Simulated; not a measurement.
Isoelectronic series with 80 electrons, each ion in its NIST ground configuration. All-electron calculation, scalar-relativistic Kohn-Sham, PBE, spin-polarised, spherical densities, point nucleus. Program: a radial shooting solver on a logarithmic mesh with Libxc functionals. Total energies (hartree) and mean radii <r> (bohr):

ion,configuration,E (hartree),6s,5d,5p
Hg,[Hg],-19622.7119,2.697,1.499,1.040
Bi3+,[Hg],-21529.0624,2.014,1.218,0.9475
Rn6+,[Hg],-23548.8039,1.681,1.054,0.8676
Ac9+,[Hg],-25685.6750,1.463,0.9394,0.7997
U12+,[Hg],-27944.2150,1.303,0.8516,0.7416
Am15+,[Hg],-30329.7853,1.178,0.7812,0.6915
Cf18+,[Hg],-32848.7024,1.076,0.7230,0.6477
Md21+,[Hg],-35508.4531,0.9912,0.6738,0.6092

Run times: 8 timed runs behind this took 0.41 to 0.44 s of wall time each (median 0.42 s), on one thread (processor not recorded).
